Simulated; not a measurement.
C3H8BNO, SMILES `BNCOC=C`, relaxed with RKS PBE0-D4/def2-TZVP from a PBE-D4/def2-SVP geometry. The force threshold is 0.005 eV/Å; the program also tests the step.

The species carries charge 0 and has multiplicity 1.

Start:

```xyz
14

B    -2.516    0.396    1.029
N    -1.203   -0.046    1.235
C    -0.075    0.216    0.393
O     0.300   -0.995   -0.264
C     1.391   -0.945   -1.068
C     2.165    0.121   -1.365
H    -2.747    1.104    0.066
H    -3.375    0.067    1.824
H    -0.989   -0.662    2.026
H     0.800    0.585    0.980
H    -0.354    0.991   -0.354
H     1.592   -1.944   -1.490
H     3.020   -0.022   -2.039
H     1.990    1.133   -0.975
```

```
step  energy (eV)  largest force (eV/Å)  largest move (Å)
   1   -7448.6998                 0.565             0.000
   2   -7448.7643                 0.176             0.043
   3   -7448.7685                 0.083             0.020
   4   -7448.7694                 0.048             0.014
   5   -7448.7695                 0.018             0.002
   6   -7448.7695                 0.004             0.003
```

End:

```xyz
14

B    -2.485    0.397    1.013
N    -1.189   -0.052    1.227
C    -0.069    0.206    0.390
O     0.299   -0.996   -0.261
C     1.379   -0.936   -1.060
C     2.130    0.124   -1.348
H    -2.703    1.085    0.059
H    -3.336    0.093    1.795
H    -0.980   -0.646    2.016
H     0.792    0.564    0.970
H    -0.344    0.964   -0.350
H     1.589   -1.914   -1.479
H     2.970   -0.004   -2.016
H     1.949    1.116   -0.957
```

It took 20 s on 4 threads of an Intel Xeon Platinum 8488C on a shared host, with 0.66 GiB of host memory at the peak.
